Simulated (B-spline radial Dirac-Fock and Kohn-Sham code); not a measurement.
**Elastic and transport cross sections of actinium for electrons**

These are calculated numbers from a radial finite-basis atomic code; the model is relativistic (Dirac) partial waves in the static field of the Dirac-Fock atom with Furness-McCarthy exchange, without polarisation or absorption potentials. σ_tr1 and σ_tr2 weight the cross section with 1 − P₁ and 1 − P₂ of cos θ; "backward" is the share scattered beyond 90°.

```csv
energy (eV),σ (a₀²),σ_tr1 (a₀²),σ_tr2 (a₀²),σ/σ_tr1,backward (%)
1500,13.6,1.92,1.84,7.09,6.0
1620,13.1,1.78,1.71,7.35,5.8
1720,12.7,1.67,1.61,7.56,5.7
1910,12.0,1.50,1.45,7.97,5.4
2000,?,?,?,?,?
2420,10.6,1.16,1.16,9.10,4.7
3000,9.41,0.906,0.959,10.4,3.9
5000,7.06,0.481,0.595,14.7,2.4
5470,6.71,0.428,0.544,15.7,2.2
6160,6.26,0.366,0.483,17.1,2.0
7200,5.72,0.297,0.410,19.3,1.7
9610,4.82,0.200,0.298,24.1,1.3
10000,4.70,0.189,0.285,24.9,1.2
12300,4.15,0.141,0.223,29.3,1.0
13900,3.85,0.119,0.193,32.4,0.89
15500,3.60,0.102,0.169,35.4,0.80
```

Question: Fill in the row for 2 keV.

Answer: σ = 11.7 a₀², σ_tr1 = 1.43 a₀², σ_tr2 = 1.39 a₀², σ/σ_tr1 = 8.17, backward 5.3 %. The ratio σ/σ_tr1 is roughly the number of elastic collisions that randomise the direction.
